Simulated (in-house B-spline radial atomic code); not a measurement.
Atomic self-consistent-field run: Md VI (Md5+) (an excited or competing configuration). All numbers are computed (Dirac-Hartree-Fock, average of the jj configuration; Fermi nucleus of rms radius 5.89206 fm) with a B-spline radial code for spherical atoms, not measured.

In the input, a minus or plus after the letter marks the j = l - 1/2 or j = l + 1/2 subshell.

Command:
```bash
python run_scf.py task.json out
```
Settings (nuclear radius in fm, mass in u):
```
Z                101
configuration    1s2 2s2 2p6 3s2 3p6 3d10 4s2 4p6 4d10 4f14 5s2 5p6 5d10 5f-4 5f+5 6s2 6p6 8g+1
hamiltonian      dirac
method           hf
spin_polarised   False
nucleus          fermi
rms_radius       5.89206
atomic_mass      258.09843
speed_of_light   137.035999084
```

Output (hartree, bohr):
```
 radial grid: 78 intervals, B-splines of order 8, outer radius 53.3333 bohr

 iter        energy (Eh)    residual
    1      -35753.454565    2.51e+00
    2      -35777.005741    6.19e-01
    3      -35784.574577    2.09e-01
    4      -35785.177339    7.19e-02
    5      -35785.241788    1.92e-02
    6      -35785.249081    5.95e-03
    7      -35785.249919    6.61e-04
    8      -35785.249932    2.13e-04
    9      -35785.249933    6.67e-06
   10      -35785.249933    6.96e-07

 total energy                    -35785.24993
 kinetic                           46358.4868
 electron-nucleus                 -94463.6439
 electron-electron                 12319.9072

 first-order corrections (not in the total)
   Gaunt                            59.4194
   retardation                      -6.1834
   frequency dependence             -1.5817
   self-energy                      51.5641
   Uehling                         -15.0231
   Wichmann-Kroll                    0.8805
   recoil                            0.0409

 orbital      occ     eigenvalue          <r>       <r^2>       <1/r>       r_max    small
 1s1/2      2.000     -5393.3283    0.0118112 0.000198893     146.357     0.00678  1.59e-01
 2s1/2      2.000     -1055.2133    0.0486404   0.0028801     37.8728     0.04181  3.82e-02
 2p1/2      2.000     -1020.2891    0.0388318  0.00194001     37.8879     0.02897  3.85e-02
 2p3/2      4.000      -793.7747    0.0503323  0.00309219     25.4024     0.03911  3.11e-02
 3s1/2      2.000      -279.9452     0.127253    0.018713     13.6083      0.1187  1.33e-02
 3p1/2      2.000      -263.9230     0.118909   0.0166515     13.5225      0.1093  1.33e-02
 3p3/2      4.000      -210.0041     0.139386   0.0226364     10.2165      0.1291  1.11e-02
 3d3/2      4.000      -185.3307       0.1197   0.0168278     10.0983     0.09863  1.10e-02
 3d5/2      6.000      -175.1214     0.125568   0.0183913       9.502      0.1038  1.05e-02
 4s1/2      2.000       -79.2411     0.274374    0.085138     5.82338      0.2633  4.98e-03
 4p1/2      2.000       -71.7484     0.271339   0.0839582     5.71606      0.2585  4.88e-03
 4p3/2      4.000       -56.8754      0.30915    0.108634      4.6153      0.2952  4.11e-03
 4d3/2      4.000       -45.1211     0.302812    0.105629     4.43542       0.282  3.88e-03
 4d5/2      6.000       -42.4809     0.313738    0.113152     4.22531      0.2923  3.69e-03
 4f5/2      6.000       -26.9975     0.296445    0.101965     3.97708      0.2439  3.32e-03
 4f7/2      8.000       -26.2656     0.301649    0.105415     3.89844      0.2483  3.24e-03
 5s1/2      2.000       -21.4093     0.559185    0.349448     2.62206      0.5357  1.70e-03
 5p1/2      2.000       -18.2137     0.575517    0.371843     2.51195      0.5462  1.60e-03
 5p3/2      4.000       -14.3329     0.652202      0.4771     2.10348      0.6174  1.32e-03
 5d3/2      4.000        -9.5508     0.709669    0.570914      1.8879      0.6519  1.10e-03
 5d5/2      6.000        -8.9422     0.735438    0.612767     1.80558      0.6744  1.03e-03
 5f5/2      4.000        -3.6323      0.92755     1.00514     1.39758      0.7742  6.55e-04
 5f7/2      5.000        -3.5300     0.947784     1.04987     1.36497      0.7887  6.29e-04
 6s1/2      2.000        -5.6258      1.18375     1.55998     1.14612       1.104  4.62e-04
 6p1/2      2.000        -4.4822      1.27152     1.80485      1.0577       1.174  4.05e-04
 6p3/2      4.000        -3.6758      1.46089     2.37637    0.888512       1.346  3.08e-04
 8g9/2      1.000        -0.2872      13.8904     219.522    0.101486       15.89  9.01e-06
```

Run time, properties included: 1.4 s on 1 thread of Intel(R) Xeon(R) 6975P-C, with other jobs on the host.

For the Dirac Hamiltonian the kinetic term is c α·p + (β - 1)c².
